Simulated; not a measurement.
Starting geometry of a relaxation: TeCl2, start shape: bent 90.

```xyz
3

Te     0.0000     0.0000    -1.1679
Cl     1.7518     0.0000     0.5839
Cl    -1.7518     0.0000     0.5839
```
Charge 0, spin multiplicity 1.

Level of theory: PBE/def2-TZVP with def2 ECPs, restricted.

After 4 energy evaluations the energy has fallen by 0.260 eV and the intended bonds are there, in a shape that is bent, 101°. The end point (C2v): minimum.

Final geometry:
```xyz
3

Te     0.0000     0.0000    -1.0012
Cl     1.8057     0.0000     0.5005
Cl    -1.8057     0.0000     0.5005
```

Bonds are judged by distance (1.2 times the sum of covalent radii, 1.32 for bridging hydrogen, 1.5 where pieces are held stiffly; atoms across a flat four-ring of two O, N, S or halogen bridges, and doubly bridged s-block atoms, are not joined).

The first relaxation and Hessian took very roughly 25 core-seconds.
